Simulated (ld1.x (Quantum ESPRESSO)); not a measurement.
**tantalum TM: all-electron and pseudo phase curves**

* Element: Ta (Z = 73)
* Generator: ld1.x (Quantum ESPRESSO) 7.5
* Type: norm-conserving Troullier–Martins (Kleinman–Bylander form)
* Functional: LDA (PZ)
* Relativity: scalar-relativistic
* Frozen core: [Kr] 4d10 4f14
* Valence charge: 13
* Reference configuration: 5s2 5p6 5d2 6s0 6p0 (charge +3)
* Partial waves: 5s (bound): rc 1.35 bohr; 5d (bound): rc 2.05 bohr; 5p (bound): rc 1.85 bohr
* Local potential: the p channel
* Core correction: none

The phase is arctan(r·u′/u) with u = r·R(r), unwrapped; energies in Ry, scanned from -9 to 5 Ry. A pole is an energy at which the radial function vanishes at the test radius. The pseudo phase is shifted by a multiple of π to meet the all-electron one at the reference energy, and phase errors are pseudo minus all-electron; the curves can meet again beyond the range given. Levels narrower than the energy grid can be missing from the lists of poles.

| channel | radius (bohr) | reference energy (Ry) | poles, all-electron | poles, pseudo | unbroken range about the reference energy with phases within 0.05 rad | phase error 1 Ry above the reference energy (rad) |
| --- | --- | --- | --- | --- | --- | --- |
| s | 2.26 | -7.45 | -7.33, 2.77 | -7.33, 3.50 | below -2.4 | +0.000 |
| p | 2.26 | -4.96 | -4.62 | -4.62, 3.76 | below -1.5 | -0.003 |
| d | 2.26 | -2.16 | -0.96 | -0.97 | below 2.8 | -0.000 |

Note: ghost state, extra bound levels that the all-electron valence spectrum of the same l lacks: s at -270.5 eV. A true bound ghost makes a file unfit for plane-wave use.

Phases in the s channel:

```tsv
E (Ry)	all-electron	pseudo
-9.00	1.361	1.362
-8.52	1.338	1.338
-8.04	1.281	1.281
-7.56	-0.170	-0.170
-7.08	-1.684	-1.684
-6.60	-1.746	-1.746
-6.12	-1.778	-1.777
-5.64	-1.804	-1.803
-5.16	-1.832	-1.830
-4.68	-1.864	-1.862
-4.20	-1.905	-1.901
-3.72	-1.961	-1.954
-3.24	-2.044	-2.031
-2.76	-2.178	-2.151
-2.28	-2.425	-2.362
-1.80	-2.919	-2.770
-1.32	-3.620	-3.422
-0.84	-4.094	-3.962
-0.36	-4.332	-4.250
0.12	-4.462	-4.404
0.60	-4.543	-4.498
1.08	-4.599	-4.561
1.56	-4.640	-4.606
2.04	-4.673	-4.640
2.52	-4.700	-4.668
3.00	-4.723	-4.691
3.48	-4.745	-4.711
3.96	-4.766	-4.730
4.44	-4.787	-4.747
4.92	-4.808	-4.763
```

Time and hardware: the run behind this took 4.3 s on one thread (processor not recorded).
